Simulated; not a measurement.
Species: Cf+. Configuration: [Rn] 5f10 7s1.

Method: Dirac Kohn-Sham, LDA (Slater exchange, VWN5 correlation), spin-unpolarised, spherical densities, point nucleus; open shells fill j = l - 1/2 first; computed with a radial shooting solver on a logarithmic mesh with Libxc functionals.

Energy parts (hartree):
total: -33092.8226
kinetic: 42257.9747
electron-nucleus: -87036.0660
Hartree: 12208.6367
exchange-correlation: -523.3681

Orbitals (lengths in bohr, moments of r in powers of bohr):
orbital  occ.  eigenvalue (hartree)      <r>
1s1/2       2             -4974.452  0.01237
2s1/2       2             -952.1938  0.05109
2p1/2       2             -919.7716  0.04100
2p3/2       4             -726.1814  0.05210
3s1/2       2             -245.2342   0.1335
3p1/2       2             -230.5466   0.1250
3p3/2       4             -185.1997   0.1448
3d3/2       4             -162.6222   0.1244
3d5/2       6             -153.7839   0.1301
4s1/2       2             -64.83271   0.2886
4p1/2       2             -58.11025   0.2859
4p3/2       4             -45.90478   0.3243
4d3/2       4             -35.42095   0.3184
4d5/2       6             -33.23386   0.3295
4f5/2       6             -19.40712   0.3133
4f7/2       8             -18.80761   0.3186
5s1/2       2             -14.95106   0.5891
5p1/2       2             -12.21731   0.6083
5p3/2       4              -9.09631   0.6897
5d3/2       4              -5.13527   0.7582
5d5/2       6              -4.67295   0.7864
5f5/2       6              -0.42275    1.179
5f7/2       4              -0.36347    1.228
6s1/2       2              -2.30919    1.305
6p1/2       2              -1.50856    1.460
6p3/2       4              -1.03103    1.739
7s1/2       1              -0.35495    3.541

The highest occupied level is 7s1/2 at -9.659 eV. For comparison, the ionisation energy in NIST's Atomic Spectra Database is 12.0 eV (semi-empirical). In exact Kohn-Sham theory the highest level is minus the ionisation energy, but local and semilocal functionals leave it too shallow, through self-interaction and a potential that decays too fast; potentials with the right tail come closer. Summed over all electrons, <r^2> = 69.10 bohr^2, which gives a Langevin (diamagnetic) susceptibility term of -54.7 x 10^-6 cm^3/mol. The density falls to 0.001 e/bohr^3 at r = 4.42 bohr.

Beside tabulated values, note that spin-unpolarised runs miss the spin-polarisation part of the exchange energy of open shells.

Cost: the run behind this needed 0.31 s of wall time on one thread (processor not recorded).
